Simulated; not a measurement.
Q: Species: Bh II. Configuration: [Rn] 5f14 6d4 7s2. All-electron calculation, scalar-relativistic Kohn-Sham, Slater X-alpha with alpha = 0.965, spin-unpolarised, spherical densities, point nucleus. Program: a radial shooting solver on a logarithmic mesh with Libxc functionals. Some entries of the table are withheld. Estimate them.

| orbital | occ. | eigenvalue (hartree) | r(max) (bohr) | <r^2> (bohr^2) |
|---|---|---|---|---|
| 1s | 2 | -6295.555 | 0.005877 | 0.0001629 |
| 2s | 2 | -1257.349 | 0.03722 | 0.002382 |
| 2p | 6 | (1) | (2) | 0.002385 |
| 3s | 2 | -333.6619 | 0.1070 | (3) |
| 3p | 6 | -256.5211 | (4) | 0.01796 |
| 3d | 10 | -206.1910 | 0.09432 | 0.01521 |
| 4s | 2 | -93.37378 | 0.2370 | 0.06896 |
| 4p | 6 | -68.34369 | 0.2620 | 0.08543 |
| 4d | 10 | -49.11474 | 0.2643 | 0.09187 |
| 4f | 14 | -30.59114 | 0.2234 | 0.08394 |
| 5s | 2 | -23.41345 | 0.4749 | 0.2707 |
| 5p | 6 | -15.18857 | 0.5395 | 0.3587 |
| 5d | 10 | -8.32235 | 0.5952 | 0.4676 |
| 6s | 2 | -4.21387 | 0.9618 | 1.193 |
| 6p | 6 | -2.13785 | 1.170 | 1.895 |
| 5f | 14 | -1.99267 | 0.6754 | 0.7672 |
| 7s | 2 | -0.62331 | 2.273 | 7.361 |
| 6d | 4 | -0.58442 | 1.576 | 4.305 |

A: 
(1) 2p eigenvalue (hartree): -970.1958
(2) 2p r(max) (bohr): 0.03382
(3) 3s <r^2> (bohr^2): 0.01540
(4) 3p r(max) (bohr): 0.1143

Timing: the calculation behind this took 0.16 s on one thread (processor not recorded).
